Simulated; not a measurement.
Reactions of C₅H₁₀O₂ (`CC(C)(C)C(=O)O`).

Isolated molecules relaxed with PBE0-D4/def2-TZVP; ΔE leaves out vibrations. CCSD(T)/CBS adds triple-zeta CCSD(T) − MP2 to the extrapolated MP2 energy (def2 sets, frozen cores). This one scheme is used for every species, atoms too. DFT in def2-TZVPP. Open shells (•) are unrestricted, without spin–orbit coupling. Spin–orbit coupling would lower the free atoms: a little for C, O. For Br outer-core shells are correlated without core-valence functions, so the limit isn't a true one: a few kJ/mol of doubt a bond, and 10 to 20 or more in all where bonds break to atoms. Scalar relativity is left out up to krypton. One conformer a species, not always the lowest.

```
                                         reaction  r2SCAN-D4 (kcal/mol)  PBE-D4 (kcal/mol)  CCSD(T)/CBS(def2) (kcal/mol)
           `CC(C)(C)C(=O)O` → 5 C• + 10 H• + 2 O•                1694.5             1731.4                        1688.1
                  `CC(C)(C)C(=O)O` → `CCCC(=O)OC`                  11.3               10.9                          12.8
   `CC(C)(C)C(=O)O` + HBr → `CC(C)(C)Br` + `O=CO`                   5.8                4.6                           5.7
                `CC(C)(C)C(=O)O` → `CCC(C)C(=O)O`                   1.5                0.9                           1.8
       `CC(C)(C)C(=O)O` → `O=[C]O`• + `C[C](C)C`•                  86.0               87.9                          97.0
`CC(C)(C)C(=O)O` + `CBO` → `CBOC(=O)O` + `CC(C)C`                   3.5                4.1                           6.2
                `CC(C)(C)C(=O)O` → `CC(=O)OC(C)C`                   4.8                4.9                           6.7
                  `CC(C)(C)C(=O)O` → `CCOC(=O)CC`                   8.2                7.9                          10.0
                `CC(C)(C)C(=O)O` → `CC(C)(C)OC=O`                  11.0               11.0                          11.9
 `CC(C)(C)C(=O)O` + CH₃SH → `CSC(=O)O` + `CC(C)C`                  -1.5               -2.6                           2.0
```

Largest T1 diagnostic: 0.022, for `O=[C]O`•.

Wall-clock times of runs on species here (2 to 17 atoms): PBE-D4/def2-TZVPP single point (16 runs), 0.4 to 9.5 s each on 2 to 4 threads, plus one NVIDIA H100 GPU for 7 of the runs; PBE0-D4/def2-TZVP vibrational analysis (9 runs), 3.5 s to 3.6 min each on 2 to 4 threads, plus one NVIDIA H100 GPU for one of the runs. They ran on various AMD EPYC, Arm Neoverse and Intel Xeon processors (where recorded). Some hosts and some GPUs were shared, and the program was a development build.
